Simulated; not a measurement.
Reaction (hydrogenolysis of a C–O bond): `[SiH3]O[CH2][ZnH]` + H₂ → `[CH3][ZnH]` + silanol

Gas-phase electronic energies from the program, PBE0-D4/def2-TZVP geometries. CCSD(T)/CBS adds triple-zeta CCSD(T) − MP2 to the extrapolated MP2 energy (def2 sets, frozen cores). This one scheme is used for every species. Functionals use def2-TZVPP. B3LYP here is the variant with VWN-RPA as its local correlation; programs differ in this. HSE06 is defined as in plane-wave codes. Scalar relativity is left out up to krypton. One conformer a species, not always the lowest.

Problem. Is it downhill or uphill in electronic energy at CCSD(T)/CBS, and by how much? (An estimate is asked.)

Solution. The program gave: Downhill: ΔE = -136.5 kJ/mol.

Problem. What do these levels give: revPBE-D4, B3LYP-D4, r2SCANh-D4, r2SCAN0-D4, PBE0, HSE06, CAM-B3LYP, RPA@PBE/def2-TZVPP, CCSD/def2-SVP, CCSD(T)/def2-TZVPP, MP2/def2-QZVPP, MP2/CBS(def2)? (Best estimate.)

Solution. The program gave: revPBE-D4 -121.1, B3LYP-D4 -128.6, r2SCANh-D4 -136.0, r2SCAN0-D4 -139.1, PBE0 -141.0, HSE06 -140.9, CAM-B3LYP -138.4, RPA@PBE/def2-TZVPP -126.7, CCSD/def2-SVP -128.4, CCSD(T)/def2-TZVPP -135.4, MP2/def2-QZVPP -139.3, MP2/CBS(def2) -139.9 kJ/mol.

Largest T1 diagnostic among the species: 0.014.

The D4 term adds +10.0 kJ/mol with B3LYP and +5.5 kJ/mol with PBE0; it sums over pairs of atoms, weighted by their polarisabilities, and B3LYP, whose exchange is more repulsive, gets the larger term. Leaving LDA and LC-ωPBE aside and taking each functional with its dispersion term where it has one, the values, not all of them listed here, spread over 21.1 kJ/mol, from PBE-QIDH to BLYP-D4. LDA lies +3.6 kJ/mol from PBE without D4.

Wall-clock times of runs on species here (2 to 10 atoms): CCSD(T)/def2-QZVPP single point, 0.15 s on 2 threads; PBE-D4/def2-TZVPP single point (4 runs), 0.1 to 2.2 s each on 2 to 4 threads; LC-wPBE/def2-TZVPP single point (2 runs), 0.9 to 2.8 s each on 4 threads; PBE0-D4/def2-TZVP vibrational analysis (4 runs), 0.15 s to 2.2 min each on 2 to 4 threads. The processor was Arm Neoverse V2 (where recorded). Some hosts were shared, and the program was a development build.
